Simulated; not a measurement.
All-electron atom: Am3+ in [Rn] 5f6 (the NIST ground configuration).

All-electron calculation, Dirac Kohn-Sham, AM05, spin-unpolarised, spherical densities, point nucleus; open shells are shared between the two j in proportion to 2j + 1. Program: a radial shooting solver on a logarithmic mesh with Libxc functionals.

Energy parts (eV):
total: -830085.45
kinetic: 1038086.25
electron-nucleus: -2160456.16
Hartree: 305706.41
exchange-correlation: -13421.94

Orbitals (lengths in bohr, moments of r in powers of bohr; r(90%) holds 90 % of the orbital's charge):
1s1/2: occ. 2; eigenvalue (eV) -125279.1; <r> 0.01299; r(90%) 0.0242; small-component weight 1.38e-01
2s1/2: occ. 2; eigenvalue (eV) -23707.92; <r> 0.05374; r(90%) 0.0853; small-component weight 3.26e-02
2p1/2: occ. 2; eigenvalue (eV) -22879.82; <r> 0.04334; r(90%) 0.0737; small-component weight 3.28e-02
2p3/2: occ. 4; eigenvalue (eV) -18386.10; <r> 0.05399; r(90%) 0.0878; small-component weight 2.73e-02
3s1/2: occ. 2; eigenvalue (eV) -6065.602; <r> 0.1402; r(90%) 0.207; small-component weight 1.13e-02
3p1/2: occ. 2; eigenvalue (eV) -5690.404; <r> 0.1314; r(90%) 0.199; small-component weight 1.12e-02
3p3/2: occ. 4; eigenvalue (eV) -4646.197; <r> 0.1506; r(90%) 0.226; small-component weight 9.59e-03
3d3/2: occ. 4; eigenvalue (eV) -4061.745; <r> 0.1296; r(90%) 0.201; small-component weight 9.49e-03
3d5/2: occ. 6; eigenvalue (eV) -3853.840; <r> 0.1351; r(90%) 0.209; small-component weight 9.10e-03
4s1/2: occ. 2; eigenvalue (eV) -1593.421; <r> 0.3037; r(90%) 0.435; small-component weight 4.14e-03
4p1/2: occ. 2; eigenvalue (eV) -1423.170; <r> 0.3016; r(90%) 0.437; small-component weight 4.03e-03
4p3/2: occ. 4; eigenvalue (eV) -1146.253; <r> 0.3390; r(90%) 0.489; small-component weight 3.41e-03
4d3/2: occ. 4; eigenvalue (eV) -878.1252; <r> 0.3343; r(90%) 0.495; small-component weight 3.20e-03
4d5/2: occ. 6; eigenvalue (eV) -827.7795; <r> 0.3453; r(90%) 0.510; small-component weight 3.05e-03
4f5/2: occ. 6; eigenvalue (eV) -474.5192; <r> 0.3314; r(90%) 0.512; small-component weight 2.71e-03
4f7/2: occ. 8; eigenvalue (eV) -461.0326; <r> 0.3367; r(90%) 0.519; small-component weight 2.65e-03
5s1/2: occ. 2; eigenvalue (eV) -379.6681; <r> 0.6261; r(90%) 0.883; small-component weight 1.38e-03
5p1/2: occ. 2; eigenvalue (eV) -311.9157; <r> 0.6488; r(90%) 0.923; small-component weight 1.28e-03
5p3/2: occ. 4; eigenvalue (eV) -243.4094; <r> 0.7287; r(90%) 1.04; small-component weight 1.06e-03
5d3/2: occ. 4; eigenvalue (eV) -144.6862; <r> 0.8075; r(90%) 1.17; small-component weight 8.55e-04
5d5/2: occ. 6; eigenvalue (eV) -134.4733; <r> 0.8354; r(90%) 1.22; small-component weight 8.05e-04
6s1/2: occ. 2; eigenvalue (eV) -77.4710; <r> 1.371; r(90%) 1.94; small-component weight 3.40e-04
6p1/2: occ. 2; eigenvalue (eV) -57.3951; <r> 1.519; r(90%) 2.18; small-component weight 2.75e-04
6p3/2: occ. 4; eigenvalue (eV) -45.9060; <r> 1.743; r(90%) 2.50; small-component weight 2.09e-04
5f5/2: occ. 2.57143; eigenvalue (eV) -30.0690; <r> 1.229; r(90%) 1.96; small-component weight 3.99e-04
5f7/2: occ. 3.42857; eigenvalue (eV) -28.7876; <r> 1.262; r(90%) 2.01; small-component weight 3.81e-04

The highest occupied level is 5f7/2 at -28.788 eV. The density falls to 0.001 e/bohr^3 at r = 3.49 bohr. Summed over all electrons, <r^2> = 50.74 bohr^2, which gives a Langevin (diamagnetic) susceptibility term of -40.2 x 10^-6 cm^3/mol. For comparison, the ionisation energy in NIST's Atomic Spectra Database is 36.8 eV (semi-empirical). In exact Kohn-Sham theory the highest level is minus the ionisation energy, but local and semilocal functionals leave it too shallow, through self-interaction and a potential that decays too fast; potentials with the right tail come closer.

Beside tabulated values, note that spin-unpolarised runs miss the spin-polarisation part of the exchange energy of open shells.

Cost: the calculation behind this took 0.18 s (wall time) on one thread (processor not recorded).
